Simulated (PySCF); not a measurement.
Identify the compound

The spectra below were simulated for a compound CH12OSi4.

¹H NMR (400 MHz, computed): δ 5.82 (m, 1H), 3.60 (s, 3H), 3.58 (m, 3H), 3.48 (d, 3H), 3.44 (m, 1H), 3.25 (m, 1H).

¹³C{¹H} NMR (computed): δ 55.5 (CH3).

No solvent, one averaged value for each set of equivalent atoms, a single conformation, relativity neglected. NMR shieldings at PBE0/pcSseg-1/GIAO; GFN2-xTB structure; PySCF 2.14.0 with density-fitted response routines.

Shifts are taken against calculated references (same method and geometry level): ¹H (σ = 31.72 ppm), ¹³C (σ = 186.93 ppm) vs TMS.

Question: Which candidate is it?
A. [SiH3]C[SiH2]O[SiH2][SiH3]
B. CO[Si@@H]([SiH3])[SiH2][SiH3]
C. CO[SiH2][SiH]([SiH3])[SiH3]
D. [SiH3]O[SiH2]C([SiH3])[SiH3]

Answer: B. 

1. The formula gives 0 degrees of unsaturation.
2. Carbon types of the structure: 1 × CH3, leaving 9 H on heteroatoms.
3. δC 55.5: methyl carbon bonded to O; pulled downfield by the heteroatom.
4. δH 5.82: hydrogen on a silicon bonded to O, 2 Si.
5. δH 3.60: hydrogen on a methyl carbon bonded to O; its carbon carries O, an electronegative neighbour.
6. δH 3.58, 3.48: hydrogen on a silicon bonded to Si.
7. δH 3.44, 3.25: hydrogen on a silicon bonded to 2 Si.

The others: [SiH3]C[SiH2]O[SiH2][SiH3] would give 5 signals for carbon-bound and other non-exchanging H, not 6; CO[SiH2][SiH]([SiH3])[SiH3] would give 4 signals for carbon-bound and other non-exchanging H, not 6; [SiH3]O[SiH2]C([SiH3])[SiH3] would give 4 signals for carbon-bound and other non-exchanging H, not 6.

Shifts are as computed. Against solution values, carbons near 30 ppm lie about +3 ppm off and those near 130 ppm about +5 ppm. Of 1211 compounds with measured shifts, 218 miss one by over three times the rms of a fit or turn the order of signals round; such compounds aren't used in these exercises. No couplings were computed; multiplicities are counted from neighbouring protons, with m where these are inequivalent, close in shift, in a saturated or five-membered ring or joined by F or P, and br s for small geminal =CH2 splittings.

Timing: 4 timed runs behind this (PBE0/pcSseg-1 NMR shielding; inputs of 18 atoms) took 42 s to 1.9 min of wall time each, on one thread of various Arm Neoverse and Intel Xeon processors. The hosts were shared with other jobs, which can slow a run.
